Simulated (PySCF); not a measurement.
C₂H₅FO₂Si, SMILES [SiH3]C1(F)OCO1. The structure is a stationary point at PBE-D3(BJ)/def2-SVP. This is a generated structure with no PubChem entry under its InChIKey; it may be hypothetical.

Computed equilibrium geometry at PBE-D3(BJ)/def2-SVP (PySCF confirms it by a frequency run) as bond lengths and angles, and its point group:
point group Cs.
Atoms: F1 C2 Si3 O4 C5 O6 H7 H8 H9 H10 H11. Bonded distances (Å): F1–C2 1.379, C2–Si3 1.938, C2–O4 1.416, C2–O6 1.416, Si3–H7 1.501, Si3–H8 1.500, Si3–H9 1.500, O4–C5 1.429, C5–O6 1.429, C5–H10 1.115, C5–H11 1.116. Bond angles (°): F1–C2–Si3 109.2, F1–C2–O4 111.1, F1–C2–O6 111.1, Si3–C2–O4 115.6, Si3–C2–O6 115.6, O4–C2–O6 93.7, C2–Si3–H7 107.5, C2–Si3–H8 108.9, C2–Si3–H9 108.9, H7–Si3–H8 110.4, H7–Si3–H9 110.4, H8–Si3–H9 110.6, C2–O4–C5 86.9, O4–C5–O6 92.5, O4–C5–H10 112.6, O4–C5–H11 113.7, O6–C5–H10 112.6, O6–C5–H11 113.7, H10–C5–H11 110.8, C2–O6–C5 86.9.
